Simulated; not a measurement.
The numbers below are computed, except where a source is named.
All-electron atom: the rubidium ion Rb6+ in [Ar] 3d10 4s2 4p1 (the NIST ground configuration). Code: a radial shooting solver on a logarithmic mesh with Libxc functionals. Model: scalar-relativistic Kohn-Sham, PBE, spin-polarised, spherical densities, point nucleus; open shells are filled with parallel spins first (spin-orbit coupling, left out, can overturn this in heavy ions).

Local quantities along the radius. ELF = 1/(1 + alpha^2) is the electron localisation function; alpha = (tau - tau_W)/tau_unif compares the Pauli kinetic energy density with that of the uniform gas (summed over spins). tau is taken from the large components.

```
   r/bohr * ELF (the largest magnitude, 1, reaches the edge; | marks zero)
  0.00156 |                                                      *
 0.002031 |                                                      *
 0.002645 |                                                      *
 0.003444 |                                                      *
 0.004485 |                                                      *
 0.005839 |                                                      *
 0.007604 |                                                      *
 0.009901 |                                                      *
  0.01289 |                                                      *
  0.01679 |                                                      *
  0.02186 |                                                     *
  0.02846 |                                                  *
  0.03706 |                                         *
  0.04826 |                       *
  0.06284 |               *
  0.08183 |                       *
   0.1066 |                                      *
   0.1387 |                                          *
   0.1807 |                                *
   0.2352 |              *
   0.3063 |                    *
   0.3989 |                                      *
   0.5194 |                                          *
   0.6763 |                                *
   0.8806 |             *
    1.147 |               *
    1.493 |                                     *
    1.944 |                                     *
    2.532 |            *
    3.297 *
    4.293 *
```

On this mesh the ELF has minima near r = 0.063, 0.27, 1.0 bohr, which separate the shells, and maxima near 0.14 (0.78), 0.52 (0.78), 1.7 (0.75).

Self-consistent cycle (total energy in hartree, residual of the potential): 1: -2953.952182, 2e+01; 2: -2965.594787, 9e+00; 3: -2970.968726, 7e-01; 4: -2971.050829, 7e-01; 5: -2971.082039, 6e-02; 6: -2971.082684, 8e-03; 7: -2971.082676, 2e-03; 8: -2971.082671, 3e-04; 9: -2971.082671, 2e-04; 10: -2971.082671, 3e-06; 11: -2971.082671, 8e-07; 12: -2971.082671, 1e-07; 13: -2971.082671, 4e-09.

Run time: the run behind this took 0.17 s (wall time) on one thread (processor not recorded).
